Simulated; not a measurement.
One composition, many first guesses: SeH2. Multiplicity 1 throughout.

Calculation: Hartree-Fock/def2-TZVP, restricted as run.

```
      start                                                                       first stationary point        final structure  point group  ΔE (kcal/mol)
-  --------  -------------------------------------------------------------------------------------------  ---------------------  -----------  -------------
A  bent 150                                                                                      minimum  same bonds, bent, 93°          C2v            0.0
B    linear  saddle of order 2 (D∞h; linear; against the end: sorted bond angles differing by up to 87°)  same bonds, bent, 93°          C2v            0.0
C   bent 90                                                                                      minimum  same bonds, bent, 93°          C2v            0.0
D  bent 120                                                                                      minimum  same bonds, bent, 93°          C2v            0.0
```

A symmetric start tends to keep its symmetry and may stop on a saddle point; such points were followed down their imaginary modes. ΔE is the electronic energy of the final structure above the lowest one found. Bonds are judged by distance (1.2 times the sum of covalent radii, 1.32 for bridging hydrogen, 1.5 where pieces are held stiffly; atoms across a flat four-ring of two O, N, S or halogen bridges, and doubly bridged s-block atoms, are not joined). A few starts can't show that the lowest structure is among them.
